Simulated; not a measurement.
Reactions of CH5BFInS (`[F][InH][CH2]BS`).

Calculated with an electronic-structure code (gas phase, PBE0-D4/def2-TZVP geometries, no zero-point term in ΔE). CBS: MP2 limit from def2 TZ/QZ plus the TZ coupled-cluster correction, frozen cores. This one scheme is used for every species, atoms too. For atomizations the MP2-based limit and the directly extrapolated one differ by several kJ/mol either way, and by 10 to 25 for some Ge, Se and Sn compounds, so smaller differences from it don't rank the levels. Double bonds are as drawn, so ΔE can hold a change between cis and trans. Open shells (•) are unrestricted, without spin–orbit coupling. Spin–orbit coupling would lower the free atoms: a little for B, C, F, S; strongly for In. Elements past krypton have def2 core potentials. Bonds to I, In are less sure, by a few kJ/mol each and by 10 to 20 or more in all where they break to atoms, as the def2 sets lack core-valence functions. One conformer a species, not always the lowest.

(1) Order these by ΔE at CCSD(T)/CBS, lowest first. (Best estimate.)
A. `[F][InH][CH2]BS` + `BO` → `BOCBS` + `[F][InH2]`
B. `[F][InH][CH2]BS` + H₂O → `[OH][InH][F]` + `CBS`
C. `[F][InH][CH2]BS` + `CCO[SiH3]` → `[F][InH][CH2]O[SiH3]` + `CCBS`
D. `[F][InH][CH2]BS` + `C=CNC` → `CNBS` + `C=C[CH2][InH][F]`
E. `[F][InH][CH2]BS` + HI → `[F][InH][CH2]I` + `BS`
F. `[F][InH][CH2]BS` + H₂ → `[F][InH2]` + `CBS`
G. `[F][InH][CH2]BS` → B• + C• + F• + 5 H• + In• + S•
H. `[F][InH][CH2]BS` + `F/C=C(\F)Cl` → `F/C=C(\Cl)BS` + `F[CH2][InH][F]`

Largest T1 diagnostic: 0.017, for `[OH][InH][F]`.

## Answers

(1) D (-20.2 kcal/mol), B (-0.7 kcal/mol), F (+1.5 kcal/mol), H (+4.6 kcal/mol), C (+16.7 kcal/mol), E (+18.8 kcal/mol), A (+28.9 kcal/mol), G (+795.5 kcal/mol).

Wall-clock times of runs on species here (2 to 12 atoms): PBE0-D4/def2-TZVP relaxation (20 runs), 0.15 s to 2 min each; PBE0-D4/def2-TZVP vibrational analysis (17 runs), 0.15 s to 4.3 min each. They ran on 2 to 4 threads of various AMD EPYC, Arm Neoverse and Intel Xeon processors (where recorded). Some hosts were shared with other jobs. The program was a development build.
